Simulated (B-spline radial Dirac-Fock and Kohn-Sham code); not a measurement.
**The Cm atom: differential elastic cross section for electrons at 694 eV**

Level of theory: relativistic (Dirac) partial waves in the static field of the Dirac-Fock atom with Furness-McCarthy exchange, without polarisation or absorption potentials; a radial atomic solver.

```
θ (°)  dσ/dΩ (a₀²/sr)  Sherman function
    0             293             0.000
   10            27.8             0.004
   20            4.38             0.005
   30            1.20            -0.054
   40           0.516            -0.032
   50           0.707             0.106
   60           0.449             0.185
   70          0.0380             0.356
   80           0.158            -0.261
   90           0.485            -0.072
  100           0.389            -0.014
  110          0.0661            -0.047
  120          0.0904            -0.315
  130           0.358            -0.126
  140           0.321            -0.104
  150          0.0366            -0.220
  160           0.141             0.060
  170           0.744             0.012
  180            1.11             0.000
```

**Question.** What integrated cross sections go with this distribution?

**Answer.** The total elastic cross section is 16.4 a₀², the first transport cross section 3.55 a₀² and the second, weighted with (3/2) sin²θ, 4.34 a₀². The mean deflection is ⟨1 − cos θ⟩ = 0.217, and 9.9 % of the collisions scatter beyond 90°.

On this grid of angles the cross section has minima near 40°, 70°, 110°, 150°, from interference among the few low partial waves with large phase shifts.

Values without a named source are computed, but for edge energies of neutral atoms, which are taken from tables.
